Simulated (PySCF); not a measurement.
CH2Cl, charge +1, singlet, geometry from GFN2-xTB (a state made from the parent by changing its charge), with bond 3-1 at 1.3 times its length. Base run: PySCF with B3LYP/6-31G.

PySCF was given this input:
```python
from pyscf import gto, scf, dft

mol = gto.M(
    atom='''
C    -1.021797    0.004419   -0.058021
Cl    0.547970   -0.002370    0.031115
H    -1.757894    1.226034   -0.106429
H    -1.596681   -0.930351   -0.085580
''',
    basis='6-31g',
    charge=1,
    spin=0,
    verbose=4,
)

mf = dft.RKS(mol)
mf.xc = 'b3lyp'
mf.kernel()
```

Variants of this job, named by their change:

```csv
change,ΔE vs base (mEh),SCF cycles
base,0.000,8
solver = newton; init_guess = 1e,0.000,-
diis_space = 20,0.000,8
level_shift = 0.1 (with mf.max_cycle = 100),0.000,10
diis = off; damp = 0.6 (with mf.diis_start_cycle = 200; with mf.max_cycle = 150),0.000,17
diis_space = 4,0.000,8
init_guess = atom,0.000,8
conv_tol = 1e-7,0.000,7
damp = 0.5; diis_start_cycle = 5,0.000,11
DIIS = ADIIS,0.000,18
diis_space = 12,0.000,8
init_guess = 1e,0.000,12
conv_tol = 1e-6,0.000,7
```
